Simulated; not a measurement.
Results of a calculation; reference values are marked as such.
Cn I, configuration [Rn] 5f14 6d10 7s2 (a chosen configuration; the ground configuration is not known). Level of theory: scalar-relativistic Kohn-Sham, MS2 meta-GGA, spin-polarised, spherical densities, finite nucleus; meta-GGA in the generalised Kohn-Sham scheme; Fermi nuclear charge, rms radius 6.07 fm (estimated from 0.836 A^(1/3) + 0.57 fm) (a radial shooting solver on a logarithmic mesh with Libxc functionals). Some entries of the table are withheld. Estimate them.

orbital,occ.,eigenvalue (hartree),<r> (bohr),r(max) (bohr)
1s,2,-7064.809,0.009806,(1)
2s,2,-1438.638,0.04117,(2)
2p,6,-1080.546,0.04155,0.03184
3s,2,-385.4862,0.1075,0.09928
3p,6,(3),0.1172,0.1079
3d,10,-231.8073,0.1083,0.08953
4s,2,-110.0004,0.2294,0.2203
4p,6,-79.06879,0.2575,0.2465
4d,10,-56.92075,0.2662,0.2494
4f,14,-36.39337,0.2528,0.2104
5s,2,-28.30451,0.4536,0.4392
5p,6,-18.07060,0.5245,0.5034
5d,10,-10.02111,0.5918,0.5534
6s,2,-4.96907,0.9287,0.8726
5f,14,-2.66751,0.7094,0.6124
6p,6,-2.24747,1.167,1.061
7s,2,-0.33954,2.460,2.076
6d,10,-0.29871,1.751,1.391

Answer. 
(1) 1s r(max) (bohr): 0.005265
(2) 2s r(max) (bohr): 0.03428
(3) 3p eigenvalue (hartree): -289.8975

Run time: the run behind this took 0.27 s (wall time) on one thread (processor not recorded).
